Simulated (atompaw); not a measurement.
## PBEsol PAW (atompaw) dataset for gadolinium (Gd), scalar-relativistic all-electron reference.

gadolinium, PAW, made with atompaw 4.2.0.5 (PBEsol, scalar-relativistic). Core [Kr] 4d10, reference 4f7 5s2 5p6 5d1 6s2 6p0. Waves: 5s (bound): rc 2.45 bohr; 6s (bound): rc 2.85 bohr; 5p (bound): rc 1.75 bohr; 6p (bound, empty): rc 2.55 bohr; 5d (bound): rc 2.85 bohr; 5d channel at 1.05 Ry: rc 2.85 bohr; 4f (bound): rc 0.85 bohr; 4f channel at -0.15 Ry: rc 0.85 bohr. Local part: troulliermartins scheme with l = 4 at 0 Ry, radius 2.60 bohr. Core correction: smooth core density matched at 2.45 bohr. Augmentation charge: sinc compensation charge, radius 2.30 bohr; PAW radius 2.85 bohr; waves and projectors: custom rrkj gramschmidtortho.

All-electron outer shells of the reference configuration (PBEsol, scalar-relativistic, ld1.x):

```
shell  level (eV)  outermost node (bohr)  outermost maximum (bohr)
   4p     -276.08                   0.29                      0.54
   4d     -147.59                   0.27                      0.56
   5s      -49.77                   0.65                      1.20
   5p      -27.28                   0.70                      1.35
   4f       -8.73                      –                      0.56
   6s       -4.15                   1.60                      3.37
   5d       -2.56                   0.79                      1.97
   6p       -1.31                   1.92                      4.55
```

Q: Is a potential produced?

A: No. atompaw 4.2.0.5 stopped with "atompaw: The overlap operator has at least one negative eigenvalue!": the overlap operator built from these waves and projectors is not positive definite.

The atompaw run behind this lasted 9.5 s of wall time on one thread (processor not recorded).
